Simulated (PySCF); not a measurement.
Isomers of C2H13NSi3, one GFN2-xTB conformer each. Single-point energies are computed at PBE0/pcSseg-1 (PySCF, gas phase, no added dispersion term), electronic only.

Task: Rank them by PBE0/pcSseg-1 energy, lowest first (kJ/mol).
A. `[CH3:1][NH:2][SiH2:3][SiH2:4][CH2:5][SiH3:6]` with C1–N2–Si3–Si4 179°, N2–Si3–Si4–C5 -154°, Si3–Si4–C5–Si6 70°
B. `[CH3:1][SiH2:2][Si@@H:3]([CH3:4])[SiH2:5][NH2:6]` with C1–Si2–Si3–C4 -159°, Si2–Si3–Si5–N6 45°, Si3–Si5–N6–H 53° and -171°
C. `[CH3:1][SiH:2]([CH3:3])[N:4]([SiH3:5])[SiH3:6]` with C1–Si2–N4–Si5 177°
D. `[CH3:1][SiH2:2][N:3]([SiH3:4])[SiH2:5][CH3:6]` with C1–Si2–N3–Si4 -173°, Si2–N3–Si5–C6 177°

Result: C (0.0), D (1.5), B (93.1), A (173.3).

As drawn, the highest has an N–H bond and an Si–Si bond, which the lowest lacks. Neighbours about 10 kJ/mol apart or less (C[SiH](C)N([SiH3])[SiH3] and C[SiH2]N([SiH3])[SiH2]C) can change places with a better method, another conformer or zero-point energy. GFN2-xTB itself gives, in the same order: 0.4, 0.0, 220.7, 180.9. GFN2-xTB puts C[SiH2]N([SiH3])[SiH2]C lowest instead; measured from each level's own lowest isomer, the values differ by up to 127.6 kJ/mol (C[SiH2][Si@@H](C)[SiH2]N: 220.7 against 93.1).

Task: Which frontier levels, dipoles and rotational constants go with these structures?

Result: 
| SMILES | HOMO (eV, PBE0/pcSseg-1) | LUMO (eV) | dipole (D) | A, B, C (MHz) |
| --- | --- | --- | --- | --- |
| C[SiH](C)N([SiH3])[SiH3] | -7.23 | 0.18 | 0.67 | 2012, 1517, 973.9 |
| C[SiH2]N([SiH3])[SiH2]C | -7.21 | 0.33 | 0.61 | 2259, 1362, 886.1 |
| C[SiH2][Si@@H](C)[SiH2]N | -7.21 | -0.57 | 1.26 | 1784, 1333, 818.6 |
| CN[SiH2][SiH2]C[SiH3] | -6.65 | -0.38 | 1.03 | 3499, 707.8, 643.5 |

Task: As an exercise, what shares would exp(−E/RT) give at 298.15 K from these electronic energies alone (no entropy, no degeneracies)?

Result: RT = 2.479 kJ/mol: C[SiH](C)N([SiH3])[SiH3] 64.3 %, C[SiH2]N([SiH3])[SiH2]C 35.7 %, C[SiH2][Si@@H](C)[SiH2]N under 0.1 %, CN[SiH2][SiH2]C[SiH3] under 0.1 %.

Time and hardware: 4 timed runs behind this (PBE0/pcSseg-1 NMR shielding; inputs of 19 atoms) took 30 to 36 s of wall time each, on one thread of Arm Neoverse V1 or Arm Neoverse V2 (where recorded). Some hosts were shared with other jobs.
